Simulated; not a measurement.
Compare A (`F[SiH2]/C=C\[SiH2]F`) with its isomer B (`F[SiH](F)/C=C\[SiH3]`).

Computed with an electronic-structure code on PBE0-D4/def2-TZVP structures; ΔE is electronic, products minus reactants. CCSD(T)/CBS is the MP2 limit (def2-TZVPP, def2-QZVPP) plus CCSD(T) − MP2 in def2-TZVPP, frozen cores. Double bonds are as drawn, so ΔE can hold a change between cis and trans. Functionals use def2-TZVPP. B3LYP here is the variant with VWN-RPA as its local correlation; programs differ in this. Each species was taken in one conformer, which may not be the lowest.

Question: Which is lower in electronic energy at CCSD(T)/CBS, and by how much? (Best estimate.)

Answer: Computed: B, by 4.8 kcal/mol.

Question: Give E(B) − E(A) in kcal/mol with PBE-D4, r2SCAN-D4, MP2/def2-TZVPP, B3LYP, CCSD(T)/def2-TZVPP, ωB97M-V, B2PLYP. (An estimate is asked.)

Answer: the program gave: PBE-D4 -5.0, r2SCAN-D4 -4.9, MP2/def2-TZVPP -4.8, B3LYP -4.4, CCSD(T)/def2-TZVPP -5.0, ωB97M-V -4.6, B2PLYP -4.5. None reverses the order clearly.

Largest T1 diagnostic: 0.012.

Wall-clock times of runs on species here (12 atoms): PBE0-D4/def2-TZVPP single point (2 runs), 1.6 to 2.9 s each; PBE0-D4/def2-TZVP relaxation (2 runs), 16 to 27 s each. They ran on one NVIDIA H100 GPU, with 2 threads of AMD EPYC 7R13. The hosts and some GPUs were shared, so the times are rough. The program was a development build.
